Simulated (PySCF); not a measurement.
Identify the unknown among the candidates.

All candidates are C4H11NSi2.

- Triplet: lowest triplet excitation (Tamm–Dancoff): 5.90 eV [TDA CAM-B3LYP/def2-SVPD]
- Rotational structure: rotational constants A, B, C: 2.773, 0.739, 0.622 GHz [GFN2-xTB]
- 1H NMR: chemical shifts (computed TMS as zero) by class: 4.21 (2 H), 3.94 (2 H), 1.49 (2 H), 1.22 (3 H), 0.87 (2 H) ppm [GIAO PBE0/pcSseg-1]
- NMR, other nuclei: isotropic shieldings of nuclei other than C and H, by class: -102 (1 N), 422 (1 Si), 453 (1 Si) ppm [GIAO PBE0/pcSseg-1]
- Dipole: 4.05 D [CAM-B3LYP/def2-SVPD]
- Polarisability: 107.5 au [CAM-B3LYP/def2-SVPD]
- UV, strongest line: among the 8 lowest singlet transitions: S8 at 8.08 eV (153 nm, f = 0.102) [TDDFT CAM-B3LYP/def2-SVPD]
- UV, first state: lowest singlet excitation: 6.99 eV (177 nm, f = 0.009) [TDDFT CAM-B3LYP/def2-SVPD]
- 13C NMR: chemical shifts (computed TMS as zero) by class: 122.3 (1 C), 25.8 (1 C), 21.1 (1 C), 14.3 (1 C) ppm [GIAO PBE0/pcSseg-1]

Electronic properties: PySCF, gas phase, density fitting. Levels stand in brackets. Isolated species at its GFN2-xTB geometry (one conformer only). Each NMR value is the plain mean over a class of atoms that symmetry, rotation or inversion makes alike.

Question: Which candidate is it?
A. `[H]/N=C/C(C)=C\[SiH2][SiH3]`
B. `C/N=C/[SiH]1C[SiH2]C1`
C. `CCC[SiH2][SiH2]C#N`

Answer: C. It is `CCC[SiH2][SiH2]C#N`. Numbering: `[CH3:1][CH2:2][CH2:3][SiH2:4][SiH2:5][C:6]#[N:7]`. Its formula, C4H11NSi2, gives 2 degrees of unsaturation: 0 rings and 2 π bonds in the structure found. 4 carbons fall into 4 classes; from least to most shielded: cyano carbon [C6] (122.3 ppm), chain CH2 carbon [C2] (25.8 ppm), methyl carbon [C1] (21.1 ppm), sp3 carbon bound to silicon [C3] (14.3 ppm). Hydrogen classes from least to most shielded: 2 H on an SiH2 silicon, Si5 (4.21 ppm), 2 H on an SiH2 silicon, Si4 (3.94 ppm), 2 H on a chain CH2 carbon, C2 (1.49 ppm), 3 H on a methyl carbon, C1 (1.22 ppm), 2 H on an sp3 carbon bound to silicon, C3 (0.87 ppm). The other shieldings belong to: -102 ppm, cyano nitrogen [N7]; 422 ppm, SiH2 silicon [Si4]; 453 ppm, SiH2 silicon [Si5]. The optimised geometry has point group C1 and is an asymmetric top.

The others, at the same levels:
- `[H]/N=C/C(C)=C\[SiH2][SiH3]` fails: its computed 13C shifts are 172.8 (1 C), 151.7 (1 C), 145.4 (1 C), 26.9 (1 C) ppm, 1H shifts are 11.09 (1 H), 8.39 (1 H), 6.69 (1 H), 4.79 (2 H), 3.17 (3 H), 2.24 (3 H) ppm and lowest singlet excitation is 4.15 eV (299 nm, f = 0.001) (against 6.99 eV).
- `C/N=C/[SiH]1C[SiH2]C1` fails: it has 3 carbon classes against 4; its computed 13C shifts are 178.9 (1 C), 57.9 (1 C), -3.0 (2 C) ppm, 1H shifts are 8.91 (1 H), 5.33 (1 H), 4.88 (1 H), 4.82 (1 H), 3.92 (3 H), 0.82 (2 H), 0.60 (2 H) ppm and rotational constant A is 3.441 GHz (against 2.773 GHz).

Each candidate is one conformer, not necessarily the lowest. The conformers computed, where there is a choice (atom-mapped SMILES and torsion angles):
- `[CH3:1][CH2:2][CH2:3][SiH2:4][SiH2:5][C:6]#[N:7]`: C1–C2–C3–Si4 180°, C2–C3–Si4–Si5 180°, C3–Si4–Si5–C6 -56°
- `[H]/[N:4]=[CH:3]/[C:2]([CH3:1])=[CH:5]\[SiH2:6][SiH3:7]`: C1–C2–C3–N4 180°, C2–C5–Si6–Si7 -179°
- `[CH3:1]/[N:2]=[CH:3]/[SiH:4]1[CH2:5][SiH2:6][CH2:7]1`: N2–C3–Si4–C5 9°

Wall time of the runs with 18 atoms in the input: PBE0/pcSseg-1 NMR shielding (3 runs), 25 to 51 s each; TDDFT B3LYP/def2-SVPD, 33 s; TDDFT CAM-B3LYP/def2-SVPD (2 runs), 66 s to 2 min each. They ran on one thread of various AMD EPYC and Arm Neoverse processors (where recorded). The times give a sense of scale, and aren't a controlled comparison. Some hosts were shared with other jobs.
